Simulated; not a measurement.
Pu, configuration [Rn] 5f6 7s1 6f1 (not the ground configuration). Method: Dirac Kohn-Sham, PBE, spin-unpolarised, spherical densities, finite nucleus; open shells fill j = l - 1/2 first; Fermi nuclear charge, rms radius 5.8948 fm; computed with a radial shooting solver on a logarithmic mesh with Libxc functionals.

Radial electron density D(r) = 4 pi r^2 rho(r):

| r (bohr) | D(r) (e/bohr) |
|---|---|
| 0.0007707 | 18.31 |
| 0.000919 | 23.09 |
| 0.001105 | 29.23 |
| 0.001328 | 36.72 |
| 0.001596 | 45.71 |
| 0.001918 | 56.29 |
| 0.002288 | 67.89 |
| 0.00275 | 81.40 |
| 0.003305 | 95.89 |
| 0.003973 | 110.6 |
| 0.004776 | 124.5 |
| 0.005695 | 135.8 |
| 0.006845 | 144.1 |
| 0.008228 | 147.6 |
| 0.00989 | 145.9 |
| 0.01179 | 140.4 |
| 0.01418 | 133.3 |
| 0.01704 | 129.1 |
| 0.02048 | 132.2 |
| 0.02462 | 144.4 |
| 0.02936 | 161.9 |
| 0.03529 | 178.1 |
| 0.04242 | 182.6 |
| 0.05099 | 172.0 |
| 0.06129 | 154.9 |
| 0.07308 | 148.0 |
| 0.08784 | 159.1 |
| 0.1056 | 176.1 |
| 0.1269 | 173.5 |
| 0.1526 | 144.5 |
| 0.1819 | 116.4 |
| 0.2187 | 113.8 |
| 0.2628 | 128.0 |
| 0.3159 | 123.5 |
| 0.3798 | 91.57 |
| 0.4528 | 59.81 |
| 0.5443 | 44.90 |
| 0.6543 | 41.27 |
| 0.7865 | 35.04 |
| 0.9453 | 25.42 |
| 1.127 | 18.00 |
| 1.355 | 13.18 |
| 1.629 | 9.435 |
| 1.958 | 5.919 |
| 2.353 | 3.166 |
| 2.806 | 1.590 |
| 3.373 | 0.7920 |
| 4.054 | 0.4181 |
| 4.873 | 0.2072 |
| 5.811 | 0.08977 |
| 6.985 | 0.03504 |
| 8.396 | 0.02443 |
| 10.09 | 0.03634 |
| 12.13 | 0.05740 |
| 14.47 | 0.07536 |
| 17.39 | 0.07774 |
| 20.9 | 0.05095 |
| 25.12 | 0.01857 |
| 30.2 | 0.004154 |
| 36.01 | 0.0005828 |

D(r) has 5 maxima, at r = 0.00850, 0.0408, 0.114, 0.282, 16.2 bohr, and minima at 0.0176, 0.0719, 0.202, 8.13 bohr, inside which lie 2.09, 10.88, 30.19, 93.03 electrons.

The calculation behind this took 0.31 s (wall time) on one thread (processor not recorded).
